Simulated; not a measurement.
Trial structure: C3H8Si2, drawn as C/C([SiH3])=C/[SiH].

```xyz
13

Si     2.4432    -1.0744     0.0326
C     -0.9588     1.4361    -0.2351
Si    -0.9690    -1.3939     0.3859
C     -0.1116     0.2096    -0.0367
C      1.2265     0.3161    -0.1711
H      3.8056    -0.5691    -0.1912
H     -0.6673     2.2169     0.4990
H     -2.0374     1.2133    -0.0968
H     -0.8135     1.8308    -1.2631
H     -0.6733    -2.3923    -0.6523
H     -2.4239    -1.1944     0.4629
H     -0.4794    -1.8803     1.6842
H      1.6591     1.2815    -0.4185
```
Charge 0, spin multiplicity 1.

The numbers are results of PBE0/def2-TZVP, restricted as run, not measurements.

After 9 energy evaluations the energy has fallen by 6.44 kcal/mol and the intended bonds are there. The end point (Cs): saddle of order 1 or more (179i, 26i cm⁻¹; values under 40i may be noise). The lowest imaginary mode moves mainly H9, H7, H8. The symmetry of the start probably held the run here.
Pushed off the saddle, the structure relaxes by a further 1.79 kcal/mol and now the bonds are those of the previous point (now against before: another conformation, C–C–C–H torsions 0/122° against 0/59/180°). The end point (Cs): minimum.

Final geometry:
```xyz
13

Si     2.3576    -1.1870    -0.0197
C     -0.9423     1.4163    -0.2396
Si    -0.9012    -1.3682     0.5032
C     -0.0403     0.2362    -0.0599
C      1.2915     0.3166    -0.2843
H      3.6855    -0.5224    -0.3763
H     -1.4722     1.6441     0.6920
H     -1.7235     1.1971    -0.9761
H     -0.3926     2.3041    -0.5599
H     -0.7414    -2.4706    -0.4765
H     -2.3512    -1.0354     0.5927
H     -0.4485    -1.8082     1.8463
H      1.6820     1.2849    -0.6065
```

Another start of this set ends 27.4 kcal/mol lower at this level (C1C[Si][SiH2]C1; C1). Bonds are judged by distance (1.2 times the sum of covalent radii, 1.32 for bridging hydrogen, 1.5 where pieces are held stiffly; atoms across a flat four-ring of two O, N, S or halogen bridges, and doubly bridged s-block atoms, are not joined).
